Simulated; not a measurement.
The numbers below are computed, except where a source is named.
Pd+, configuration [Ar] 3d10 4p6 4d9 5p2 (not the ground configuration). Code: a radial shooting solver on a logarithmic mesh with Libxc functionals. Model: scalar-relativistic Kohn-Sham, r2SCAN, spin-polarised, spherical densities, finite nucleus; open shells are filled with parallel spins first (spin-orbit coupling, left out, can overturn this in heavy ions); meta-GGA in the generalised Kohn-Sham scheme; Fermi nuclear charge, rms radius 4.5318 fm.

Unscreened Slater integrals over Kohn-Sham orbitals (hartree). They are taken over the spin-up orbitals.

F0(5p,5p): 0.28394
F2(5p,5p): 0.15378
F0(5p,4d): 0.35463
F2(5p,4d): 0.096821
G1(5p,4d): 0.036491
G3(5p,4d): 0.030960
F0(5p,4p): 0.36234
F2(5p,4p): 0.074529
G0(5p,4p): 0.013874
G2(5p,4p): 0.017687
F0(5p,3d): 0.38147
F2(5p,3d): 0.025315
G1(5p,3d): 0.0064382
G3(5p,3d): 0.0064756
F0(4d,4d): 0.70212
F2(4d,4d): 0.35228
F4(4d,4d): 0.23133
F0(4d,4p): 0.77873
F2(4d,4p): 0.38818
G1(4d,4p): 0.48941
G3(4d,4p): 0.30047
F0(4d,3d): 0.94860
F2(4d,3d): 0.18782
F4(4d,3d): 0.083000
G0(4d,3d): 0.059657
G2(4d,3d): 0.068819
G4(4d,3d): 0.052277
F0(4p,4p): 0.88544
F2(4p,4p): 0.46658
F0(4p,3d): 1.1447
F2(4p,3d): 0.27187
G1(4p,3d): 0.085990
G3(4p,3d): 0.083869
F0(3d,3d): 2.5460
F2(3d,3d): 1.2663
F4(3d,3d): 0.80740

Derived for the open shells (J is the average intra-shell exchange parameter used in DFT+U). 4d: Racah B = F2/49 - 5 F4/441 = 0.004567 hartree, C = 35 F4/441 = 0.01836 hartree, C/B = 4.02, F4/F2 = 0.657, J = (F2 + F4)/14 = 0.04169 hartree. 5p: J = F2/5 = 0.03076 hartree.

Cost: the run behind this took 0.23 s of wall time on one thread (processor not recorded).
